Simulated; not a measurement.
Coupled-cluster diagnostics for BC5.

Geometry of the doublet (PBE-D4/def2-SVP):

```xyz
6

B    -1.776    2.521   -1.251
C    -1.031    1.468   -0.724
C     1.047   -1.489    0.736
C    -0.339    0.484   -0.237
C     1.747   -2.487    1.227
C     0.351   -0.498    0.248
```

Correlated methods freeze 6 core orbitals. In CCSD on the charge 0 doublet the largest single amplitude is 0.23, so its Hartree–Fock determinant may place the open shell otherwise than the density functionals do. The geometry of the doublet was relaxed on an unsound state (⟨S²⟩ 1.76, where a pure state has 0.75). Another isomer (doublet) lies 1.02 eV lower at PBE0-D4/def2-TZVP; other spin states weren't run for this one.

Question: Estimate the CCSD(T) correlation energy, the shares of MP2 and (T), T1 and the reference's ⟨S²⟩ for: charge 0, doublet, own geometry in def2-TZVPP; and the rough time on 4 threads of Intel Xeon Platinum 8488C on a shared host.

Answer: 
```csv
state,basis,correlation (eV),MP2 share (%),(T) share (%),T1,⟨S²⟩ (pure),wall time,remarks
"charge 0, doublet, own geometry",def2-TZVPP,-21.359,82.8,6.7,0.076,2.60 (0.75),4.3 min,"flagged by the program, large T1 (0.076), spin-contaminated (⟨S²⟩ 2.60)"
```
Customary marks for T1 are 0.02 (closed shells), 0.045 (open shells) and about 0.05 (3d metals). T1 exceeds 0.02 in 1 of 1 rows and 0.045 in 1; the higher it lies, the less the single-reference result can be trusted.
